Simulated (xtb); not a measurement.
xtb was given this input:
```
$ xtb mol.xyz --gfn 2 --chrg 1 --json

# file mol.xyz
5

F      2.31494773    -0.25956150     0.00875052
B      1.11718203    -0.12526306     0.00422296
B     -0.65556670     0.07350485    -0.00247805
F     -1.16256958     1.24631215     0.11347385
F     -1.40883111    -0.95799609    -0.12319377
```

### Question
What does this run give for the total energy, partial charges in atom order, HOMO-LUMO gap?

### Answer

| Quantity | Value |
|---|---|
| total energy | -16.2221 Eh |
| partial charges in atom order | F1 0.15, B2 0.51, B3 0.51, F4 -0.09, F5 -0.09 |
| HOMO-LUMO gap | 3.02 eV |
